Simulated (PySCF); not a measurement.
GeH₅Si, SMILES [SiH2][GeH3] (connectivity only; charge and spin as stated), charge +1, multiplicity 1. Heavy atoms are numbered as in [SiH2:1][GeH3:2]. Hydrogens are named by the atom that carries them.

Geometry optimised at B3LYP-D3(BJ)/def2-TZVP. The spin state was assumed, not searched. The isomer is the one that the SMILES or the coordinates give; other isomers of the formula were not compared.

Level of theory: HF/def2-TZVPD run with PySCF.

Mulliken values depend strongly on the basis, most of all with diffuse functions as here. ESP charges are fitted to the potential on shells at 1.4 to 2.0 van der Waals radii. Atomic charges (e), one atom of each kind:

```tsv
atom	ESP fit	meta-Löwdin	Mulliken	IAO
Si1 (SiH2)	0.70	[?]	0.46	0.85
Ge2 (GeH3)	0.34	[?]	-0.17	0.49
H on Si1	-0.01	[?]	0.12	-0.07
H on Ge2	-0.01	[?]	0.14	-0.07
```

Q: Some entries are withheld; supply them. (An estimate is asked for; the answer gives what the named calculation found.)

A: 
- Si1 (SiH2), meta-Löwdin: 0.79
- Ge2 (GeH3), meta-Löwdin: 0.41
- H on Si1, meta-Löwdin: -0.04
- H on Ge2, meta-Löwdin: -0.04
